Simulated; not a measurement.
Start from `COC(N)F` and change one atom or group to get `COC(F)C(F)F`.

PBE0-D4/def2-TZVP geometries, multiplicity 1. Each molecule was computed in one conformer, which needn't be the lowest.

```csv
property,`COC(N)F`
HOMO–LUMO gap (PBE/def2-TZVPP) / eV,6.80
LUMO energy (PBE0/def2-TZVPP) / eV,1.40
HOMO–LUMO gap (PBE0/def2-TZVPP) / eV,9.27
LUMO energy (ωB97M-V/def2-TZVPP) / eV,2.78
HOMO energy (PBE0/def2-TZVPP) / eV,-7.87
HOMO energy (PBE/def2-TZVPP) / eV,-6.25
```

Question: What does the change do to each property? (Estimate.)

Answer: Computed: 
```
                             property  `COC(F)C(F)F`  shift
  HOMO–LUMO gap (PBE/def2-TZVPP) / eV           7.55   0.75
   LUMO energy (PBE0/def2-TZVPP) / eV           1.23  -0.17
 HOMO–LUMO gap (PBE0/def2-TZVPP) / eV          10.09   0.82
LUMO energy (ωB97M-V/def2-TZVPP) / eV           2.74  -0.04
   HOMO energy (PBE0/def2-TZVPP) / eV          -8.86  -0.99
    HOMO energy (PBE/def2-TZVPP) / eV          -7.19  -0.94
```

With PBE0 the HOMO falls by 0.99 eV and the LUMO falls by 0.17 eV, so the gap widens by about 0.82 eV. PBE moves the HOMO by -0.94 eV and ωB97M-V by -0.97 eV. The zero-point energy changes by -10.4 kJ/mol with +3 modes.

Positive LUMOs are unbound, so they and the gaps depend on the basis.

Wall-clock times of runs on species here (11 to 12 atoms): PBE0-D4/def2-TZVPP single point (2 runs), 2.1 to 2.2 s each; PBE0-D4/def2-TZVP vibrational analysis (2 runs), 1.8 to 2.2 min each. They ran on 4 to 8 threads of Arm Neoverse V1 or Arm Neoverse V2. The hosts were shared with other jobs. The program was a development build.
